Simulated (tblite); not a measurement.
Start geometry of `O1C(OC[SiH2]C1)/N=[C]\[H]` [radical] from a force field or distance geometry (Å):
```
atom  x, y, z in Å
C1     2.7460   -0.6724    0.5153
N2     1.6582   -0.9281    0.1116
C3     1.0826    0.0857   -0.7662
O4     0.0204   -0.3845   -1.6439
C5    -1.0926   -0.9482   -0.9028
Si6   -1.8834    0.1995    0.3617
C7    -0.3220    1.1344    0.8883
O8     0.6796    1.3291   -0.1269
H9     3.7165   -0.4326    0.8792
H10    1.8448    0.3993   -1.4780
H11   -0.7648   -1.8737   -0.4266
H12   -1.8514   -1.2327   -1.6477
H13   -2.5200   -0.5352    1.5009
H14   -2.8534    1.1206   -0.2782
H15   -0.6118    2.1335    1.2540
H16    0.1438    0.6143    1.7480
```

Question: What comes out of this run: GFN2-xTB geometry optimisation, gas phase in tblite?

Answer: 
```
atom  x, y, z in Å
C1     2.6274   -0.9056    0.6231
N2     1.5890   -0.8418    0.0007
C3     0.9735    0.1899   -0.8404
O4    -0.0402   -0.3606   -1.5897
C5    -1.0556   -1.0390   -0.8367
Si6   -1.8646    0.2471    0.3175
C7    -0.2801    1.0776    0.9920
O8     0.6389    1.3010   -0.0854
H9     3.4740   -0.2472    0.7619
H10    1.7086    0.5557   -1.5757
H11   -0.5904   -1.8672   -0.2891
H12   -1.7212   -1.4584   -1.5905
H13   -2.6093   -0.3885    1.4035
H14   -2.6261    1.2130   -0.4740
H15   -0.4428    2.0696    1.4138
H16    0.2114    0.4634    1.7576
```

The energy falls by 88.5 kJ/mol over 89 L-BFGS steps, the largest force on an atom goes from 4.08 to 0.007 eV/Å, and the atoms move by 0.206 Å rms after alignment. The bond that changes most is C3–O4 (ends: carbon bonded to N, 2 O and H; oxygen bonded to 2 C), which shortens by 0.080 Å. Bonds longer at the end by more than 0.005 Å: 7 of 16; shorter: 9. Among the angles that change most is N2–C1–H9, from 179.4° to 134.8°. Among the dihedrals that turn most is H11–C5–Si6–H14, from -154° to -172°. Rotational constants go from 2974, 1401, 1201 to 2946, 1473, 1261 MHz. The orientation of the end geometry is arbitrary; only internal coordinates are fixed.

GFN2-xTB frequencies show an imaginary mode (40i cm⁻¹), so the point is no minimum at that level. 2 starts were optimised and ended at 0.00 and 2.88 kcal/mol (GFN2-xTB); the lowest of these is shown.

One conformer stands for the species.

All values are computed, not measured.

Wall times with 16 atoms in the input: GFN2-xTB harmonic vibrations run, 0.41 s; GFN2-xTB geometry optimisation, 0.43 s. They ran on one thread of AMD EPYC 9R45. Each time covers all that its run computed. The hosts were shared, so the times are rough.
